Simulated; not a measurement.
Reactions of CH$_{7}$ClSSi$_{2}$ (`C[SiH2]S[SiH2]Cl`).

Isolated molecules relaxed with PBE0-D4/def2-TZVP; ΔE leaves out vibrations. CCSD(T)/CBS is the MP2 limit (def2-TZVPP, def2-QZVPP) plus CCSD(T) − MP2 in def2-TZVPP, frozen cores. This one scheme is used for every species, atoms too. Open shells (•) are unrestricted, without spin–orbit coupling. Spin–orbit coupling would lower the free atoms: a little for Cl. Each species was taken in one conformer, which may not be the lowest.

Problem. Order these by ΔE at CCSD(T)/CBS, lowest first. (An estimate is asked.)
A. `C[SiH2]S[SiH2]Cl` + `[CH3][Al]([OH])[SiH2]O` → `O[SiH2]S[SiH2]Cl` + `C[SiH2][Al]([CH3])[OH]`
B. `C[SiH2]S[SiH2]Cl` + H₂ → `C[SiH2]S[SiH3]` + HCl
C. `C[SiH2]S[SiH2]Cl` + `C=C=C` → `C=C=C[SiH2]C` + `S[SiH2]Cl`
D. `C[SiH2]S[SiH2]Cl` → `[SiH3]SC[SiH2]Cl`
E. `C[SiH2]S[SiH2]Cl` → Cl• + `C[SiH2]S[SiH2]`•
F. `C[SiH2]S[SiH2]Cl` + HCl → `Cl[SiH2]S[SiH2]Cl` + CH₄
G. `C[SiH2]S[SiH2]Cl` + `O[SiH](F)S` → `C[SiH2][SiH](O)F` + `SS[SiH2]Cl`
H. `C[SiH2]S[SiH2]Cl` + `CS[SiH](O)F` → `CO[SiH](F)SC` + `[SiH3]S[SiH2]Cl`

Solution. F (-101.6 kJ/mol), A (-22.6 kJ/mol), C (+50.5 kJ/mol), B (+78.2 kJ/mol), H (+100.5 kJ/mol), D (+128.2 kJ/mol), G (+187.1 kJ/mol), E (+467.1 kJ/mol).

Largest T1 diagnostic: 0.014, for `C[SiH2]S[SiH2]`•.

Wall-clock times of runs on species here: PBE0-D4/def2-TZVP vibrational analysis (11 runs), 0.15 s to 4.7 min each. They ran on 2 to 4 threads of various AMD EPYC, Arm Neoverse and Intel Xeon processors (where recorded), plus one NVIDIA H100 GPU for one of the runs. Some shared hosts and GPUs; development build.
